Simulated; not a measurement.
Reactions of `FC[O][SnH3]`.

Gas-phase electronic energies from the program, PBE0-D4/def2-TZVP geometries. CCSD(T)/CBS adds triple-zeta CCSD(T) − MP2 to the extrapolated MP2 energy (def2 sets, frozen cores). This one scheme is used for every species. def2 core potentials past Kr. For Ga, Sn outer-core shells are correlated without core-valence functions, which leaves a few kJ/mol of doubt a bond. Scalar relativity is left out up to krypton. One conformer a species, not always the lowest.

```tsv
reaction	CCSD/CBS(def2) (eV)
`FC[O][SnH3]` + HCl → `[Cl][SnH3]` + `OCF`	-0.71
`FC[O][SnH3]` + `N[SiH](F)[SiH2]F` → `F[SiH2][SnH3]` + `N[SiH](F)OCF`	-1.29
`FC[O][SnH3]` + `[AlH2][SH]` → `[AlH2][S][SnH3]` + `OCF`	-0.47
`FC[O][SnH3]` + `N[SiH2][SiH3]` → `FCN[SiH2][SiH3]` + `[OH][SnH3]`	-0.04
`FC[O][SnH3]` + `[CH3][GaH][NH]CF` → `FC[NH][SnH3]` + `[CH3][GaH][O]CF`	0.10
```

Problem. Give the CCSD(T)/CBS values in the same order. (An estimate is asked.)

Solution. The calculation gave: -0.68, -1.25, -0.47, -0.05, 0.10 eV.

Largest T1 diagnostic: 0.014, for `[OH][SnH3]`.

Wall-clock times of runs on species here (2 to 13 atoms): PBE0-D4/def2-TZVP vibrational analysis (8 runs), 1.5 s to 2.3 min each; PBE0-D4/def2-TZVP relaxation (15 runs), 0.65 to 89 s each. They ran on 2 to 4 threads of various Arm Neoverse and Intel Xeon processors (where recorded). Some hosts were shared with other jobs. The program was a development build.
